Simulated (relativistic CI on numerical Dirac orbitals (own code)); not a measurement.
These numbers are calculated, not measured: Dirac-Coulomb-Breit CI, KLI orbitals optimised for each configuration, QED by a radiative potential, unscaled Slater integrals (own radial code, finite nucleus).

Configurations in the expansion (outside the closed core 1s2): 2s²2p³, 2s2p⁴, 2p⁵, 2s²2p²3s, 2s²2p²3p, 2s²2p²3d, 2p⁴3s, 2p⁴3p, 2p⁴3d, 2s2p³3s, 2s2p³3p, 2s2p³3d, 2s²2p²4s, 2s²2p²4p, 2s²2p²4d, 2s²2p²4f, 2s²2p3s², 2s²2p3s3p, 2s²2p3s3d, 2s²2p²5s, 2s²2p3p², 2s²2p²5p, 2s²2p²5d, 2s²2p²5f, 2s²2p²5g, 2s²2p3p3d, 2s2p³4s, 2s2p²3s², 2s²2p3d², 2s2p³4p, 2s2p³4d, 2s2p³4f, 2s2p²3s3p, 2s2p²3s3d, 2s2p²3p², 2s2p²3p3d. Levels of other configurations are missing.

At this charge energies of transitions that change n are usually good to better than 1 %, and those within a shell (Δn = 0) to a few per cent.

Outline of the computed level scheme of No XCVI. Lowest level of each configuration: 2s²2p³ ²P°3/2 at 0.0 eV; 2s2p⁴ ⁴P5/2 at 7276.6 eV; 2p⁵ ²P°3/2 at 14843.4 eV; 2s²2p²3s ⁴P1/2 at 16269.0 eV; 2s²2p²3p ²P°1/2 at 16449.3 eV; 2s²2p²3d ²D3/2 at 18562.3 eV; 2s2p³3s ⁴P°5/2 at 23527.0 eV; 2s2p³3p ²D5/2 at 23718.9 eV; 2s²2p²4s ⁴P1/2 at 24056.2 eV.

Some strong electric-dipole decays among the lowest 41 levels: 2s²2p²3d ²D5/2 → 2s²2p³ ²P°3/2 (5.6e+15 s⁻¹); 2s2p³3p ²P1/2 → 2s²2p³ ²P°3/2 (2.4e+15 s⁻¹); 2s2p³3p ²D5/2 → 2s²2p³ ²P°3/2 (2.3e+15 s⁻¹); 2s2p³3p ²D3/2 → 2s²2p³ ²P°3/2 (1.4e+15 s⁻¹); 2s²2p²3s ⁴P1/2 → 2s²2p³ ²P°3/2 (1.3e+15 s⁻¹); 2s²2p²3s ²P1/2 → 2s²2p³ ⁴S°3/2 (1.1e+15 s⁻¹); 2s2p³3s ²P°3/2 → 2s2p⁴ ⁴P5/2 (9.9e+14 s⁻¹); 2s²2p²3d ²D3/2 → 2s²2p³ ²P°3/2 (9.6e+14 s⁻¹).

LS names give the leading component of a level, which can be under half, so a name can repeat, a term be missing and a line seem to break the LS rules.

The calculation behind this took 3 s (wall time) on one thread (processor not recorded).
